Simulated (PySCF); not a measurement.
## Telling settings apart by their effects on PBE0/pcSseg-2 results

PySCF (NMR shieldings with GIAOs, density fitting), isolated neutral molecules in closed-shell states, PBE0-D3(BJ)/def2-TZVP geometries kept fixed through all settings. Starting from PBE0/pcSseg-2, one thing was changed at a time: the functional to wB97X-D, the functional to B97-2, the functional to KT3.

Changes against PBE0/pcSseg-2 in 4 molecules:

```
    molecule  changed to  mean 13C shielding (ppm)  HOMO energy (eV)  mean 15N shielding (ppm)  mean 1H shielding (ppm)
Fc1cccc(F)n1     wB97X-D                      -1.6             -1.76                      -2.0                    +0.09
Fc1cccc(F)n1       B97-2                      +2.1             +0.25                      +4.8                    +0.18
Fc1cccc(F)n1         KT3                      +8.1             +1.09                     +17.2                    +0.40
  Fc1cccnc1F     wB97X-D                      -1.5             -1.76                      -2.3                    +0.09
  Fc1cccnc1F       B97-2                      +2.1             +0.26                      +6.0                    +0.18
  Fc1cccnc1F         KT3                      +8.1             +1.10                     +22.1                    +0.40
Fc1ccnc(F)c1     wB97X-D                      -1.5             -1.77                      -1.8                    +0.10
Fc1ccnc(F)c1       B97-2                      +2.2             +0.26                      +5.5                    +0.18
Fc1ccnc(F)c1         KT3                      +8.3             +1.10                     +20.0                    +0.38
Fc1cncc(F)c1     wB97X-D                      -1.5             -1.76                      -3.7                    +0.10
Fc1cncc(F)c1       B97-2                      +2.2             +0.26                      +8.1                    +0.18
Fc1cncc(F)c1         KT3                      +8.5             +1.09                     +31.9                    +0.41
```

For `Fc1ccc(F)nc1` the PBE0/pcSseg-2 run gave mean 13C shielding 37.9 ppm, HOMO energy -7.65 eV, mean 15N shielding -57.2 ppm, mean 1H shielding 23.85 ppm. The changed runs lost their labels:

```csv
run,mean 13C shielding (ppm),HOMO energy (eV),mean 15N shielding (ppm),mean 1H shielding (ppm)
A,36.3,-9.41,-59.9,23.93
B,46.1,-6.55,-34.7,24.24
C,40.0,-7.40,-51.3,24.03
```

Question: Which run belongs to which change?

Answer: A: wB97X-D; B: KT3; C: B97-2.

| run | change of mean 13C shielding (ppm), here / mean of the others | change of HOMO energy (eV), here / mean of the others | change of mean 15N shielding (ppm), here / mean of the others | change of mean 1H shielding (ppm), here / mean of the others | next best match |
| --- | --- | --- | --- | --- | --- |
| A | -1.6 / -1.5 | -1.76 / -1.76 | -2.7 / -2.4 | +0.08 / +0.09 | B97-2 |
| B | +8.2 / +8.2 | +1.10 / +1.09 | +22.5 / +22.8 | +0.39 / +0.40 | B97-2 |
| C | +2.1 / +2.1 | +0.25 / +0.26 | +5.9 / +6.1 | +0.18 / +0.18 | KT3 |

Each run is given to the change whose mean effect on the other molecules lies nearest, every quantity measured in units of its scatter between molecules.

Question: Would one quantity have been enough? Give each run to the change with the nearest mean effect on that quantity alone.

Answer: mean 13C shielding: 3 of 3 runs rightly; HOMO energy: 3 of 3 runs rightly; mean 15N shielding: 3 of 3 runs rightly; mean 1H shielding: 3 of 3 runs rightly.

Only sets that this rule tells apart clearly are shown.

Wall times with 11 atoms in the input: B97-2/pcSseg-2 NMR shielding (5 runs), 40 to 79 s each; PBE0/pcSseg-2 NMR shielding (5 runs), 45 to 85 s each; wB97X-D/pcSseg-2 NMR shielding (5 runs), 54 s to 1.8 min each; KT3/pcSseg-2 NMR shielding (5 runs), 57 s to 1.7 min each. They ran on one thread of various AMD EPYC and Arm Neoverse processors. The times give a sense of scale, and aren't a controlled comparison. The hosts were shared with other jobs, which can slow a run.
